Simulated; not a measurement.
The numbers below are computed, except where a source is named.
Problem. The mean radii <r> (bohr) of the occupied orbitals of an atom or ion are listed with their occupations. Level of theory: Dirac Kohn-Sham, BLYP, spin-unpolarised, spherical densities, point nucleus (a radial shooting solver on a logarithmic mesh with Libxc functionals).

orbital  occ.      <r>
1s1/2       2  0.01408
2s1/2       2  0.05841
2p1/2       2  0.04745
2p3/2       4  0.05741
3s1/2       2   0.1520
3p1/2       2   0.1430
3p3/2       4   0.1610
3d3/2       4   0.1390
3d5/2       6   0.1443
4s1/2       2   0.3314
4p1/2       2   0.3303
4p3/2       4   0.3664
4d3/2       4   0.3643
4d5/2       6   0.3753
4f5/2       6   0.3677
4f7/2       8   0.3732
5s1/2       2   0.6981
5p1/2       2   0.7292
5p3/2       4   0.8089
5d3/2       4   0.9171
5d5/2       6   0.9462
6s1/2       2    1.553
6p1/2       2    1.742
6p3/2       4    1.970
6d3/2       1    2.852
5f5/2       1    1.653

Name the element and its charge. Open shells, if any, fill j = l - 1/2 first.

Solution. Z = 90, thorium, charge +2: Th2+ in [Rn] 5f1 6d1. The 1s radius gives Z: for a bare nucleus <r> = (2 gamma + 1)/(2Z) with gamma = sqrt(1 - (Z/c)^2), 0.01393 bohr for Z = 90, and screening makes it slightly larger (0.01408 here). The occupations add up to 88, and the charge is Z minus that.

Cost: the run behind this took 0.22 s (wall time) on one thread (processor not recorded).
